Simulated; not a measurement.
Exchange energies: the exact (Fock) value of the Kohn-Sham orbitals and density-functional approximations, in hartree. Species: Fr4+ [Hg] 6p3; Sn2+ [Kr] 4d10 5s2; Si3+ [Ne] 3s1; P4+ [Ne] 3s1; Br2+ [Ar] 3d10 4s2 4p3. Calculated with a radial shooting solver on a logarithmic mesh with Libxc functionals: non-relativistic Kohn-Sham, exchange-only PBE, spin-polarised, spherical densities, point nucleus. Every spin shell is full or empty, so the densities are truly spherical. Functionals are evaluated on that one density, not self-consistently.

| functional | Fr4+ | Sn2+ | Si3+ | P4+ | Br2+ |
|---|---|---|---|---|---|
| exact | -393.230 | -158.219 | -19.4682 | -21.2899 | -88.9630 |
| LDA | -378.64 | -150.55 | -17.827 | -19.507 | -84.011 |
| B88 | -393.32 | -158.28 | -19.472 | -21.286 | -89.067 |
| PBE | -391.75 | -157.56 | -19.359 | -21.162 | -88.639 |
| PBEsol | -386.24 | -154.65 | -18.757 | -20.512 | -86.736 |
| revPBE | -392.07 | -157.79 | -19.455 | -21.265 | -88.813 |
| RPBE | -392.19 | -157.87 | -19.485 | -21.297 | -88.877 |
| SOGGA | -386.21 | -154.63 | -18.747 | -20.500 | -86.720 |
| EV93 | -391.00 | -157.79 | -19.767 | -21.595 | -89.041 |
| revTPSS | -389.57 | -156.78 | -19.400 | -21.203 | -88.292 |
| r2SCAN | -392.34 | -158.07 | -19.482 | -21.299 | -88.974 |
| MS2 | -390.47 | -157.31 | -19.504 | -21.318 | -88.625 |
| Tao-Mo | -389.82 | -156.96 | -19.461 | -21.268 | -88.417 |

Cost: 5 timed runs behind this needed 0.19 to 0.5 s of wall time each (median 0.3 s), on one thread (processor not recorded).
